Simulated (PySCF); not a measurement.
## The third ionisation energy along the noble gases

Calculated with PySCF 2.14 from differences of total energies of unrestricted determinants, without spin-orbit coupling. Values in eV. The last column holds reference values (NIST; (s) semi-empirical, (t) theoretical, else measured). Unmarked ones compare directly (S terms, centres of terms, or small fine structure); those marked * lie between the lowest fine-structure levels and include a spin-orbit shift.

| element | configurations | UHF | MP2 (valence) | SCS-MP2 (valence) | MP2 (valence and next inner shell) | CCSD (valence) | CCSD(T) (valence) | reference |
| --- | --- | --- | --- | --- | --- | --- | --- | --- |
| Ne (x2c-TZVPPall, spin-free X2C) | [He] 2s2 2p4 → [He] 2s2 2p3 | 61.847 | 63.001 | 63.091 | 63.013 | 63.039 | 63.053 | 63.423 * |
| Ar (x2c-TZVPPall, spin-free X2C) | [Ne] 3s2 3p4 → [Ne] 3s2 3p3 | 39.362 | 40.160 | 40.247 | 40.183 | 40.270 | 40.297 | 40.735 ± 0.012 (s) * |
| Kr (x2c-TZVPPall, spin-free X2C) | [Ar] 3d10 4s2 4p4 → [Ar] 3d10 4s2 4p3 | 34.347 | 35.050 | 35.122 | 35.116 | 35.168 | 35.190 | 35.838 ± 0.02 * |
| Xe (x2c-TZVPPall, spin-free X2C) | [Kr] 4d10 5s2 5p4 → [Kr] 4d10 5s2 5p3 | 29.301 | 29.869 | 29.922 | 30.035 | 29.988 | 30.006 | 31.05 ± 0.04 (s) * |
| Rn (x2c-TZVPPall, spin-free X2C) | [Xe] 4f14 5d10 6s2 6p4 → [Xe] 4f14 5d10 6s2 6p3 | 27.557 | 28.167 | 28.230 | 28.344 | 28.298 | 28.317 | 29.4 ± 1 (s) * |

For Rn a determinant mixes LS terms or the coupling is close to jj, so these rows are model values.

"Valence" correlates the outer s and p shells and, in groups 3 to 12 and the f block, the outer d or f shell, open or full, or the next shell where the ion has no valence electron left; the wider scheme adds the next inner shell.
